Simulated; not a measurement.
K V, configuration [Ne] 3s2 3p3. All-electron calculation, scalar-relativistic Kohn-Sham, r2SCAN, spin-polarised, spherical densities, finite nucleus; open shells are filled with parallel spins first; meta-GGA in the generalised Kohn-Sham scheme; Fermi nuclear charge, rms radius 3.4349 fm. Program: a radial shooting solver on a logarithmic mesh with Libxc functionals.

Unscreened Slater integrals over Kohn-Sham orbitals (eV). They are taken over the spin-up orbitals.

integral,value
"F0(3p,3p)",19.855
"F2(3p,3p)",10.183
"F0(3p,3s)",20.382
"G1(3p,3s)",13.715
"F0(3p,2p)",26.691
"F2(3p,2p)",5.2307
"G0(3p,2p)",2.1185
"G2(3p,2p)",2.1659
"F0(3p,2s)",26.263
"G1(3p,2s)",1.6259
"F0(3s,3s)",20.966
"F0(3s,2p)",27.652
"G1(3s,2p)",2.2834
"F0(3s,2s)",27.323
"G0(3s,2s)",1.8327
"F0(2p,2p)",71.457
"F2(2p,2p)",33.364
"F0(2p,2s)",66.927
"G1(2p,2s)",39.288
"F0(2s,2s)",63.948

Derived for the open shells (J is the average intra-shell exchange parameter used in DFT+U). 3p: J = F2/5 = 2.037 eV.

Run time: the calculation behind this took 0.16 s of wall time on one thread (processor not recorded).
